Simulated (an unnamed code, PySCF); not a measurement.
Energy difference R1 → P1, each structure at its B3LYP-D3(BJ)/def2-TZVP stationary point, reached from a drawn start; harmonic modes at that level show minima.
R1, CH2F2 (SMILES FCF) (charge 0, multiplicity 1):
```xyz
5

F     -1.083    -0.747    -0.067
C     -0.002     0.078     0.009
F      1.127    -0.677    -0.089
H     -0.008     0.574     0.981
H     -0.032     0.772    -0.833
```
P1, CH2F2 (SMILES F.[CH]F) (charge 0, multiplicity 1, Z-matrix in Å and degrees):
```
C
F 1 1.2940
H 1 1.1140 2 104.53
H 1 1.8047 3 133.21 2 -179.99
F 4 0.9568 3 161.92 1 -179.97
```

P less R. No zero-point or thermal terms. One arrangement of each flexible species, with no search for the lowest. No counterpoise correction.

Frozen-core correlation throughout. CBS: X⁻³ extrapolation of the correlation energy, Hartree–Fock from the larger set.

The values were computed with the unnamed code (Gaussian orbitals); PySCF for the D3/D4 terms. Each number belongs to the level named beside it.

The comparison value is 73.47 kcal/mol (MP2/CBS(aug-cc-pVTZ, aug-cc-pVQZ) + ΔCCSD(T)/aug-cc-pVTZ). It is a level with limits of its own, not the exact answer.

### Question
Order these levels by how close they come to the comparison value for the reaction energy, closest first: PBE0/def2-TZVPPD, revPBE-D4/def2-TZVPPD, PBE-D3(BJ)/def2-TZVPPD, SVWN5/def2-TZVPPD, revPBE-D3(BJ)/def2-TZVPPD. Give each level's value less the comparison value.

### Answer
revPBE-D4/def2-TZVPPD (-0.43 kcal/mol), revPBE-D3(BJ)/def2-TZVPPD (-1.12 kcal/mol), PBE-D3(BJ)/def2-TZVPPD (1.52 kcal/mol), PBE0/def2-TZVPPD (4.09 kcal/mol), SVWN5/def2-TZVPPD (9.28 kcal/mol)

The unnamed code is a quantum-chemistry and plane-wave program.
